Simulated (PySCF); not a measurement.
Start geometry of `F[SiH2]SC[SiH3]` from a GFN2-xTB structure with every atom displaced at random (by about 0.01 Å) (Å):
```
atom  x, y, z in Å
F1     1.8556   -1.5950    0.5298
Si2    2.1050   -0.2128   -0.2912
S3     0.8521    1.3043    0.5437
C4    -0.6065    0.3667    0.9953
Si5   -1.7871    0.0674   -0.5054
H6     3.4752    0.1738   -0.0267
H7     1.7598   -0.5513   -1.6515
H8    -1.1113    0.9832    1.7491
H9    -0.3249   -0.5545    1.4953
H10   -2.1178    1.3677   -1.0720
H11   -1.0929   -0.7654   -1.4630
H12   -2.9677   -0.6125    0.0153
```

Q: What comes out of this run: PySCF, PBE0-D3(BJ)/def2-SVP geometry optimisation, gas phase?

A: 
```
atom  x, y, z in Å
F1     2.6091   -1.3969    1.0888
Si2    2.3144   -0.2904   -0.0667
S3     1.0291    1.2236    0.6710
C4    -0.4852    0.2342    1.0061
Si5   -1.6147    0.1502   -0.5099
H6     3.5788    0.3971   -0.4328
H7     1.7114   -1.0483   -1.1943
H8    -0.9999    0.7504    1.8312
H9    -0.2121   -0.7615    1.3884
H10   -1.9904    1.5359   -0.9147
H11   -0.9018   -0.5201   -1.6368
H12   -2.8512   -0.6258   -0.1814
```

The energy falls by 4.8 kcal/mol over 8 energy and gradient evaluations, the largest force component goes from 0.0282 to 1.1e-04 Eh/bohr, and the atoms move by 0.382 Å rms after alignment. The bond that changes most is S3–C4 (ends: sulfur bonded to C and Si; sp3 carbon bound to sulfur), which lengthens by 0.048 Å. Bonds longer at the end by more than 0.005 Å: 7 of 11; shorter: 2. Among the angles that change most is H6–Si2–H7, from 117.4° to 113.2°. Among the dihedrals that turn most is H6–Si2–S3–C4, from -149° to 178°. Rotational constants go from 3546, 1409, 1195 to 4131, 1212, 1112 MHz. The orientation of the end geometry is arbitrary; only internal coordinates are fixed.

The run used 117 basis functions and 54 SCF cycles in all. The run took 41 s on Arm Neoverse V1, one thread, no GPU, on a shared host, and the process peaked at 0.49 GiB of memory.

No PBE0-D3(BJ)/def2-SVP frequencies stand behind this structure, so it isn't proved a minimum. One conformer, not necessarily the lowest.
